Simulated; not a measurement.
Reactions of BFH4OSi (`B[SiH](O)F`).

Program: an electronic-structure code. Geometries: PBE0-D4/def2-TZVP. ΔE: electronic, gas phase. CCSD(T)/CBS adds triple-zeta CCSD(T) − MP2 to the extrapolated MP2 energy (def2 sets, frozen cores). This one scheme is used for every species. DFT in def2-TZVPP. Elements past krypton have def2 core potentials. For Ga, Ge, I outer-core shells are correlated without core-valence functions, which leaves a few kJ/mol of doubt a bond. Scalar relativity is left out up to krypton. Each species was taken in one conformer, which may not be the lowest.

| reaction | MP2/CBS(def2) (kcal/mol) | PBE-D4 (kcal/mol) | CCSD(T)/CBS(def2) (kcal/mol) |
| --- | --- | --- | --- |
| `B[SiH](O)F` + CH₃OH → `B[SiH](F)OC` + H₂O | -1.8 | -0.5 | -1.6 |
| `B[SiH](O)F` + `[OH][AlH][CH2]S` → `B[O][AlH][CH2]S` + `O[SiH2]F` | -42.4 | -39.0 | -41.1 |
| `B[SiH](O)F` + HI → `BI` + `O[SiH2]F` | -28.8 | -24.2 | -26.0 |
| `B[SiH](O)F` + `[OH][GaH2]` → `B[O][GaH2]` + `O[SiH2]F` | -40.9 | -37.8 | -39.5 |
| `B[SiH](O)F` + `[SH][GeH3]` → `O[SiH](F)[S][GeH3]` + BH₃ | -27.3 | -22.0 | -24.4 |
| `B[SiH](O)F` + `CC(O)[SiH3]` → `BOC(C)[SiH3]` + `O[SiH2]F` | -45.6 | -42.5 | -44.0 |
| `B[SiH](O)F` + H₂ → `O[SiH2]F` + BH₃ | -11.7 | -7.5 | -11.0 |
| `B[SiH](O)F` + `CN[SiH2]N` → `BN(C)[SiH2]N` + `O[SiH2]F` | -44.0 | -41.3 | -42.1 |
| `B[SiH](O)F` + `N[SiH3]` → `O[SiH](F)N[SiH3]` + BH₃ | -29.1 | -22.5 | -27.3 |
| `B[SiH](O)F` + `BN` → `BNB` + `O[SiH2]F` | -34.4 | -29.4 | -32.4 |

Largest T1 diagnostic: 0.016, for `B[O][GaH2]`.

Wall-clock times of runs on species here (2 to 14 atoms): PBE-D4/def2-TZVPP single point (23 runs), 0.1 to 3.4 s each; PBE0-D4/def2-TZVP vibrational analysis (19 runs), 0.15 s to 2.5 min each. They ran on 2 to 4 threads of various AMD EPYC, Arm Neoverse and Intel Xeon processors (where recorded). Some hosts were shared, so the times are rough. The program was a development build.
